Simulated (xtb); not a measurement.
The aim was a calculation of CH₂I (SMILES [CH2]I), doublet, at a GFN2-xTB geometry with xtb 6.7.1 with GFN2-xTB with ALPB(water).

The xtb input:
```
$ xtb mol.xyz --gfn 2 --chrg 0 --uhf 1 --alpb water --json

# file mol.xyz
4
C    -1.76238477   -0.01833772    0.07881161
I     0.28516808    0.00308136   -0.00770438
H    -2.28046389    0.90745591   -0.05339585
H    -2.25913562   -0.96074191   -0.01114158
```

The log (banner, timings and long lists left out):

```
########################################################################
[ERROR] Program stopped due to fatal error
-2- reading geometry input 'mol.xyz' failed
-1- Error: Atom number missmatch in xyz file
 --> mol.xyz:1:1
  |
1 | 4
  | ^ found 3 atoms in input
  |
########################################################################
```

Find the mistake and give the fix.

The XYZ file lacks its comment line. The program stops before any SCF cycle: `-1- Error: Atom number missmatch in xyz file`. Mend: add the second line.
```diff
 4
+
```
The mended run converges to -6.88111 Eh.
